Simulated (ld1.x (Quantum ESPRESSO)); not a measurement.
## Pseudopotential generation for Cu: ultrasoft, LDA (PZ), scalar-relativistic.

```
Element                 : copper (Cu)
Generator               : ld1.x (Quantum ESPRESSO) 7.5
Type                    : ultrasoft
Functional              : LDA (PZ)
Relativity              : scalar-relativistic
Frozen core             : [Ne]
Valence charge          : 19
Reference configuration : 3s2 3p6 3d10 4s1 4p0
Partial waves           : 3s (bound): rcut 0.95, rcutus 1.00 bohr; 4s (bound): rcut 0.95, rcutus 1.00 bohr; 3p (bound): rcut 1.05, rcutus 1.40 bohr; 4p (bound, empty): rcut 1.05, rcutus 1.40 bohr; 3d (bound): rcut 1.20, rcutus 1.65 bohr; 3d channel at 3.35 Ry: rcut 1.20, rcutus 1.65 bohr
Local potential         : all-electron potential smoothed inside 0.85 bohr (lloc = -2)
Core correction         : a·sin(br)/r model core inside 0.65 bohr
Augmentation charge     : PSQ, radius 0.70 bohr
```

All-electron outer shells of the reference configuration (LDA (PZ), scalar-relativistic, ld1.x):

```
shell  level (eV)  outermost node (bohr)  outermost maximum (bohr)
   2s    -1060.41                   0.07                      0.20
   2p     -916.44                      –                      0.16
   3s     -114.15                   0.29                      0.61
   3p      -72.03                   0.26                      0.62
   3d       -5.32                      –                      0.60
   4s       -4.87                   0.89                      2.24
   4p       -0.79                   0.98                      3.52
```

(1) Does this generation succeed?

Answers

(1) No. ld1.x (Quantum ESPRESSO) 7.5 stopped with "chargeps: negative rho": the spherical valence density built from the smooth waves and the augmentation charge turned negative at some radius.

Timing: the run behind this lasted 0.1 s of wall time on one thread (processor not recorded).
